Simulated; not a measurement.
A set of 12 reactions (ligand exchange), with CCSD(T)/CBS values in kJ/mol:

```json
{"reaction": "`[OH][GeH2][SnH3]` + HI → `[SnH3][I]` + `[OH][GeH3]`", "ΔE": "-74.2"}
{"reaction": "`O[SiH2][GeH2][SH]` + `O[SiH](O)O` → `O[SiH2]O[SiH](O)O` + `[SH][GeH3]`", "ΔE": "-122.6"}
{"reaction": "`[SiH3]CC[SiH2]Cl` + `CN[SiH2]Cl` → `CN([SiH2]Cl)[SiH2]Cl` + `CC[SiH3]`", "ΔE": "-70.7"}
{"reaction": "`NB(O)O[SiH3]` + H–F → `OB(F)O[SiH3]` + NH₃", "ΔE": "-47.4"}
{"reaction": "`C[NH][In]([F])[F]` + `N=C=O` → `O=C=[N][In]([F])[F]` + CH₃NH₂", "ΔE": "-37.3"}
{"reaction": "`N=CS[CH2][AlH2]` + `C[Si](O)(F)Cl` → `C[Si](F)(Cl)[O][AlH2]` + `CSC=N`", "ΔE": "-163.1"}
{"reaction": "`BBC` + HCl → `BBCl` + CH₄", "ΔE": "-94.0"}
{"reaction": "`COC(F)[SeH]` + PH₃ → `P[SeH]` + `COCF`", "ΔE": "-68.6"}
{"reaction": "`CC[NH][SbH2]` + `CNC` → `C[N](C)[SbH2]` + `CCN`", "ΔE": "13.0"}
{"reaction": "`FBF` + HBr → `FBBr` + H–F", "ΔE": "72.7"}
{"reaction": "`I[SiH]1CO1` + `SS` → `SS[SiH]1CO1` + HI", "ΔE": "22.6"}
{"reaction": "`C#[C][Ti]([OH])([OH])[OH]` + H₂Se → `[OH][Ti]([OH])([OH])[SeH]` + `C#C`", "ΔE": "-73.3"}
```

Calculated with an electronic-structure code (gas phase, PBE0-D4/def2-TZVP geometries, no zero-point term in ΔE). CCSD(T)/CBS adds triple-zeta CCSD(T) − MP2 to the extrapolated MP2 energy (def2 sets, frozen cores). This one scheme is used for every species. DFT in def2-TZVPP. B3LYP here is the variant with VWN-RPA as its local correlation; programs differ in this. def2 core potentials past Kr. For Br, Ge, I, In, Sb, Se, Sn, Ti outer-core shells are correlated without core-valence functions, which leaves a few kJ/mol of doubt a bond. Scalar relativity is left out up to krypton. Each species was taken in one conformer, which may not be the lowest. Close contacts that the SMILES don't draw, and that count in the energies: Al···S 2.51 Å in `N=CS[CH2][AlH2]`.

Question: Give the mean, mean absolute and largest difference (level minus CCSD(T)/CBS, kJ/mol) for: PBE-D4, r2SCAN-D4, PBE0-D4, B3LYP-D4, ωB97M-V, B2PLYP, PBE, r2SCAN, PBE0, MP2/def2-TZVPP, SCS-MP2/def2-TZVPP, CCSD(T)/def2-TZVPP, MP2/def2-QZVPP, HF/CBS(def2). (An estimate is asked.)

Answer: The calculation gave: 
```csv
level,mean,mean absolute,largest
PBE-D4,6.0,7.3,21.8
r2SCAN-D4,1.6,3.6,8.1
PBE0-D4,3.2,4.4,13.3
B3LYP-D4,0.8,3.4,9.6
ωB97M-V,1.5,3.5,8.3
B2PLYP,-0.5,3.3,9.9
PBE,6.3,7.1,23.0
r2SCAN,1.6,3.5,8.0
PBE0,3.5,4.7,14.2
MP2/def2-TZVPP,-1.4,2.2,-4.6
SCS-MP2/def2-TZVPP,-1.7,4.0,-8.5
CCSD(T)/def2-TZVPP,0.8,3.6,8.8
MP2/def2-QZVPP,-2.1,2.8,-5.9
HF/CBS(def2),-7.7,16.9,-36.9
```

The largest T1 diagnostic in the set is 0.024, for `C#[C][Ti]([OH])([OH])[OH]` (customary mark 0.02).

CCSD(T)/CBS is a level of theory with its own doubt, and the functionals carry their triple-zeta basis error, so these figures describe this set and don't rank the functionals.

Wall-clock times of runs on species here (2 to 14 atoms): PBE-D4/def2-TZVPP single point (46 runs), 0.2 to 16 s each on 2 to 8 threads, plus one NVIDIA H100 GPU for 3 of the runs; r2SCAN-D4/def2-TZVPP single point (46 runs), 0.5 to 18 s each on 2 to 8 threads, plus one NVIDIA H100 GPU for 3 of the runs; B97M-V/def2-TZVPP single point (38 runs), 0.45 to 19 s each on 2 to 8 threads; CCSD(T)/def2-QZVPP single point (14 runs), 0.75 to 46 s each on 2 to 4 threads, plus one NVIDIA H100 GPU for one of the runs; PBE0-D4/def2-TZVP relaxation (46 runs), 0.65 s to 4.5 min each on 2 to 8 threads, plus one NVIDIA H100 GPU for 3 of the runs; PBE0-D4/def2-TZVP vibrational analysis (38 runs), 1.2 s to 4.2 min each on 2 to 8 threads. They ran on various AMD EPYC, Arm Neoverse and Intel Xeon processors (where recorded). Some hosts and some GPUs were shared, so the times are rough. The program was a development build.
